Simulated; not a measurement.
Reactions of `BBBr`.

Computed with an electronic-structure code on PBE0-D4/def2-TZVP structures; ΔE is electronic, products minus reactants. CCSD(T)/CBS is the MP2 limit (def2-TZVPP, def2-QZVPP) plus CCSD(T) − MP2 in def2-TZVPP, frozen cores. This one scheme is used for every species. DFT in def2-TZVPP. B3LYP here is the variant with VWN-RPA as its local correlation; programs differ in this. For Br, Ge outer-core shells are correlated without core-valence functions, which leaves a few kJ/mol of doubt a bond. Scalar relativity is left out up to krypton. One conformer a species, not always the lowest. Close contacts that the SMILES don't draw, and that count in the energies: H···Al 1.99 Å in `B[NH][AlH][Cl]`; O···B 1.66 Å in `BC(C)(C)O`.

```csv
reaction,CCSD/CBS(def2) (kJ/mol),ωB97M-V (kJ/mol),MP2/CBS(def2) (kJ/mol),B3LYP-D4 (kJ/mol)
`BBBr` + `CBNC` → `BN(C)BC` + `BBr`,-107,-108,-116,-103
`BBBr` + `CC(F)C(=N)O` → `BBC(=N)O` + `CC(F)Br`,124,120,126,111
`BBBr` + H₂ → `BBr` + BH₃,-23,-20,-20,-16
`BBBr` + `OB[SiH2][AlH2]` → `BOB[SiH2][AlH2]` + `BBr`,-119,-120,-123,-125
`BBBr` + `[NH2][AlH][Cl]` → `B[NH][AlH][Cl]` + `BBr`,-123,-129,-132,-121
`BBBr` + `[CH3][GeH2][O]C=O` → `O=CBBr` + `B[O][GeH2][CH3]`,-92,-87,-94,-86
`BBBr` + `CCC(C)Cl` → `BBCl` + `CCC(C)Br`,-10,-11,-11,-11
`BBBr` + `OC[SiH2]Br` → `BOC[SiH2]Br` + `BBr`,-153,-155,-158,-155
`BBBr` + `BC(C)(C)O` → `BB(O)Br` + `BC(C)C`,-193,-185,-191,-191
`BBBr` + `NCS` → `BNCS` + `BBr`,-162,-167,-170,-166
```

Task: Give the CCSD(T)/CBS values in the same order. (Estimate.)

Result: The calculation gave: -109, 123, -19, -119, -128, -92, -10, -154, -188, -164 kJ/mol.

Largest T1 diagnostic: 0.017, for `BOB[SiH2][AlH2]`.

Wall times of runs on species here (2 to 14 atoms): PBE0-D4/def2-TZVPP single point (26 runs), 0.05 to 8.5 s each on 2 to 4 threads, plus one NVIDIA H100 GPU for one of the runs; PBE0-D4/def2-TZVP vibrational analysis (22 runs), 0.15 s to 5.3 min each on 2 to 4 threads, plus one NVIDIA H100 GPU for one of the runs. They ran on various AMD EPYC, Arm Neoverse and Intel Xeon processors (where recorded). Some hosts and some GPUs were shared, and the program was a development build.
